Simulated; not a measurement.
All-electron atom: Bh6+ in [Rn] 5f14 6d1.

All-electron calculation, Dirac Kohn-Sham, PBE, spin-unpolarised, spherical densities, finite nucleus; open shells fill j = l - 1/2 first; Fermi nuclear charge, rms radius 5.97 fm (estimated from 0.836 A^(1/3) + 0.57 fm). Program: a radial shooting solver on a logarithmic mesh with Libxc functionals.

Energy parts (eV):
total: -1137038.49
kinetic: 1547099.67
electron-nucleus: -3071539.45
Hartree: 404773.71
exchange-correlation: -17372.43

Orbitals (lengths in bohr, moments of r in powers of bohr):
[
 {"orbital": "1s1/2", "occ.": "2", "eigenvalue (eV)": "-169318.3", "<r^4>": "8.338e-08", "<r>": "0.01070"},
 {"orbital": "2s1/2", "occ.": "2", "eigenvalue (eV)": "-33704.41", "<r^4>": "0.00001033", "<r>": "0.04394"},
 {"orbital": "2p1/2", "occ.": "2", "eigenvalue (eV)": "-32764.27", "<r^4>": "5.528e-06", "<r>": "0.03454"},
 {"orbital": "2p3/2", "occ.": "4", "eigenvalue (eV)": "-24373.80", "<r^4>": "0.00001446", "<r>": "0.04705"},
 {"orbital": "3s1/2", "occ.": "2", "eigenvalue (eV)": "-8957.710", "<r^4>": "0.0003693", "<r>": "0.1157"},
 {"orbital": "3p1/2", "occ.": "2", "eigenvalue (eV)": "-8505.606", "<r^4>": "0.0003015", "<r>": "0.1074"},
 {"orbital": "3p3/2", "occ.": "4", "eigenvalue (eV)": "-6498.425", "<r^4>": "0.0006033", "<r>": "0.1297"},
 {"orbital": "3d3/2", "occ.": "4", "eigenvalue (eV)": "-5789.480", "<r^4>": "0.0003668", "<r>": "0.1108"},
 {"orbital": "3d5/2", "occ.": "6", "eigenvalue (eV)": "-5427.156", "<r^4>": "0.0004401", "<r>": "0.1171"},
 {"orbital": "4s1/2", "occ.": "2", "eigenvalue (eV)": "-2535.662", "<r^4>": "0.007020", "<r>": "0.2487"},
 {"orbital": "4p1/2", "occ.": "2", "eigenvalue (eV)": "-2318.361", "<r^4>": "0.006841", "<r>": "0.2446"},
 {"orbital": "4p3/2", "occ.": "4", "eigenvalue (eV)": "-1757.293", "<r^4>": "0.01249", "<r>": "0.2859"},
 {"orbital": "4d3/2", "occ.": "4", "eigenvalue (eV)": "-1417.421", "<r^4>": "0.01207", "<r>": "0.2780"},
 {"orbital": "4d5/2", "occ.": "6", "eigenvalue (eV)": "-1322.540", "<r^4>": "0.01403", "<r>": "0.2894"},
 {"orbital": "4f5/2", "occ.": "6", "eigenvalue (eV)": "-875.2559", "<r^4>": "0.01203", "<r>": "0.2695"},
 {"orbital": "4f7/2", "occ.": "8", "eigenvalue (eV)": "-847.9059", "<r^4>": "0.01291", "<r>": "0.2749"},
 {"orbital": "5s1/2", "occ.": "2", "eigenvalue (eV)": "-674.3066", "<r^4>": "0.1067", "<r>": "0.4973"},
 {"orbital": "5p1/2", "occ.": "2", "eigenvalue (eV)": "-580.0932", "<r^4>": "0.1189", "<r>": "0.5079"},
 {"orbital": "5p3/2", "occ.": "4", "eigenvalue (eV)": "-425.9036", "<r^4>": "0.2189", "<r>": "0.5919"},
 {"orbital": "5d3/2", "occ.": "4", "eigenvalue (eV)": "-288.4089", "<r^4>": "0.3080", "<r>": "0.6343"},
 {"orbital": "5d5/2", "occ.": "6", "eigenvalue (eV)": "-266.0639", "<r^4>": "0.3636", "<r>": "0.6610"},
 {"orbital": "6s1/2", "occ.": "2", "eigenvalue (eV)": "-166.6877", "<r^4>": "2.085", "<r>": "1.047"},
 {"orbital": "6p1/2", "occ.": "2", "eigenvalue (eV)": "-135.1105", "<r^4>": "2.878", "<r>": "1.127"},
 {"orbital": "5f5/2", "occ.": "6", "eigenvalue (eV)": "-108.3370", "<r^4>": "1.040", "<r>": "0.8126"},
 {"orbital": "6p3/2", "occ.": "4", "eigenvalue (eV)": "-105.7362", "<r^4>": "5.721", "<r>": "1.342"},
 {"orbital": "5f7/2", "occ.": "8", "eigenvalue (eV)": "-104.1958", "<r^4>": "1.152", "<r>": "0.8326"},
 {"orbital": "6d3/2", "occ.": "1", "eigenvalue (eV)": "-68.4891", "<r^4>": "13.96", "<r>": "1.658"},
 {"orbital": "6d5/2", "occ.": "0", "eigenvalue (eV)": "-65.6238", "<r^4>": "16.34", "<r>": "1.728"}
]

The highest occupied level is 6d3/2 at -68.489 eV. The electron density at the nucleus is 2.244e+07 e/bohr^3.

Cost: the calculation behind this took 0.17 s of wall time on one thread (processor not recorded).
